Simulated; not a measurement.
Es+, configuration [Rn] 5f12 (not the ground configuration). Method: scalar-relativistic Kohn-Sham, r2SCAN, spin-unpolarised, spherical densities, finite nucleus; meta-GGA in the generalised Kohn-Sham scheme; Fermi nuclear charge, rms radius 5.85 fm (estimated from 0.836 A^(1/3) + 0.57 fm); computed with a radial shooting solver on a logarithmic mesh with Libxc functionals. Some entries of the table are withheld. Estimate them.

| orbital | occ. | eigenvalue (eV) | <r^2> (bohr^2) | r(max) (bohr) |
|---|---|---|---|---|
| 1s | 2 | -139137.1 | 0.0002114 | 0.007063 |
| 2s | 2 | -26815.48 | 0.003124 | 0.04295 |
| 2p | 6 | -21652.45 | 0.002917 | 0.03756 |
| 3s | 2 | -6942.394 | 0.02003 | 0.1222 |
| 3p | 6 | -5529.060 | 0.02217 | 0.1268 |
| 3d | 10 | -4435.291 | (1) | 0.1042 |
| 4s | 2 | -1850.689 | 0.09096 | 0.2712 |
| 4p | 6 | (2) | 0.1083 | 0.2933 |
| 4d | 10 | -970.3331 | (3) | 0.2959 |
| 4f | 14 | -544.7171 | 0.1118 | (4) |
| 5s | 2 | -424.0924 | 0.3759 | 0.5545 |
| 5p | 6 | -277.5684 | 0.4833 | 0.6194 |
| 5d | 10 | -134.8386 | 0.6557 | 0.6907 |
| 6s | 2 | -61.1052 | 1.877 | 1.172 |
| 6p | 6 | -28.0804 | 3.121 | 1.436 |
| 5f | 12 | -6.1100 | 1.932 | 0.8502 |

Answer. 
(1) 3d <r^2> (bohr^2): 0.01862
(2) 4p eigenvalue (eV): -1389.165
(3) 4d <r^2> (bohr^2): 0.1173
(4) 4f r(max) (bohr): 0.2541

The calculation behind this took 0.12 s (wall time) on one thread (processor not recorded).
